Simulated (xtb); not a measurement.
H$_{4}$F$_{4}$Ga$_{2}$N$_{2}$, singlet, geometry from GFN2-xTB (such geometries of metal compounds can be far from the true shape).

Input for xtb:
```
$ xtb mol.xyz --gfn 1 --hess --json

# file mol.xyz
12

Ga     1.37827249    -0.04472846    -0.00935984
Ga    -1.37827249     0.04472846     0.00935984
N      0.04647022     1.43608524    -0.01979236
H      0.06017003     2.03189541    -0.84967820
H      0.07205032     2.05415564     0.79336359
F      2.25330853    -0.05244563     1.48518667
F      2.23161052    -0.09310143    -1.51564374
N     -0.04647022    -1.43608524     0.01979236
H     -0.07205032    -2.05415564    -0.79336359
H     -0.06017003    -2.03189541     0.84967820
F     -2.23161052     0.09310143     1.51564374
F     -2.25330853     0.05244563    -1.48518667
```

Problem. Estimate the HOMO-LUMO gap that GFN1-xTB in xtb returns for this input.

Solution. 5.65 eV

Problem. Predict the total energy from GFN1-xTB.

Solution. -32.0132 Eh

Problem. Estimate the harmonic frequencies (imaginary ones negative) that GFN1-xTB returns for this input. The geometry is not relaxed with GFN1-xTB (gradient norm 0.021 Eh/bohr), so they are not those of its own minimum.

Solution. 68, 93, 105, 113, 140, 144, 149, 164, 199, 202, 331, 381, 426, 464, 469, 493, 516, 516, 518, 604, 760, 769, 806, 811, 1494, 1502, 3285, 3286, 3340, 3342 cm⁻¹

Problem. Estimate the dipole moment that GFN1-xTB returns for this input.

Solution. 0.00 D
